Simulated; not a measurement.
Abridged output of a molecular run:

```
Functional definition: HF
1870 factors; integrals over basis functions are off by at most 9.6e-4 eV
mean field evaluation 1: about -15330.8807 eV, gradient 5.9e1 eV
mean field evaluation 2: about -15331.2621 eV, gradient 5.9e1 eV
mean field evaluation 4: about -15337.4758 eV, gradient 5.6e0 eV
mean field evaluation 8: about -15337.5842 eV, gradient 6.1e-1 eV
mean field evaluation 16: about -15337.5865 eV, gradient 4.5e-6 eV
mean field -15337.58653692 eV, -563.6459090421 hartree, gradient 4.5e-6 eV, S^2 0.000000; 0 other end points of the search recorded, 0 dependent functions left out
8 core orbitals not correlated: weight in the atoms' cores, before any rotation towards them, 1.000 or more for the frozen orbitals, at most 0.000 for the correlated occupied ones
reference -15337.58653692 eV, -563.6459090421 hartree; 24, 24 occupied and 258, 258 virtual orbitals, 1870 factors
second order -45.69893416 eV of doubles, -0.00000000 eV of singles
cycle   1  -44.83505397 eV  change    8.6e-1 eV  update   1.5e-1
cycle   2  -45.86951590 eV  change    -1.0e0 eV  update   4.5e-2
cycle   3  -46.11166956 eV  change   -2.4e-1 eV  update   2.2e-2
cycle   4  -46.07891057 eV  change    3.3e-2 eV  update   5.3e-3
cycle   5  -46.07466425 eV  change    4.2e-3 eV  update   2.4e-3
cycle   6  -46.07708897 eV  change   -2.4e-3 eV  update   7.6e-4
cycle   7  -46.07673862 eV  change    3.5e-4 eV  update   3.1e-4
cycle   8  -46.07641201 eV  change    3.3e-4 eV  update   1.1e-4
cycle   9  -46.07647982 eV  change   -6.8e-5 eV  update   4.5e-5
cycle  10  -46.07649803 eV  change   -1.8e-5 eV  update   1.9e-5
perturbative correction -1.71356962 eV, -0.0629725219 hartree
Total energy: -15385.37660456 eV, -565.4021616347 hartree
```

Its atoms:

```xyz
11

C     0.241   -0.994   -1.580
O    -0.405   -0.167   -0.608
C     0.319    0.122    0.457
O     1.436   -0.231    0.685
C    -0.502    1.013    1.415
F    -1.607    0.380    1.808
F     0.212    1.318    2.484
F    -0.863    2.144    0.807
H    -0.483   -1.127   -2.379
H     0.510   -1.953   -1.138
H     1.142   -0.504   -1.951
```

(1) Which basis set was used?
A. def2-TZVPP
B. def2-TZVPPD
C. def2-SVPD
D. cc-pV(D+d)Z

(2) Write the keys of the input that set method, charge and spin (a neutral closed shell needs none for the last two).

## Answers

(1) A. It gives 290 functions.

(2) 
```yaml
correlation: {method: ccsd_t}
```

Wall times of runs on this molecule (11 atoms): CCSD(T)/def2-SVP single point, 2 s; CCSD(T)/def2-TZVPP single point, 4.8 s. They ran on one NVIDIA H100 GPU, with 2 threads of AMD EPYC 7R13. The hosts and some GPUs were shared with other jobs. The program was a development build.
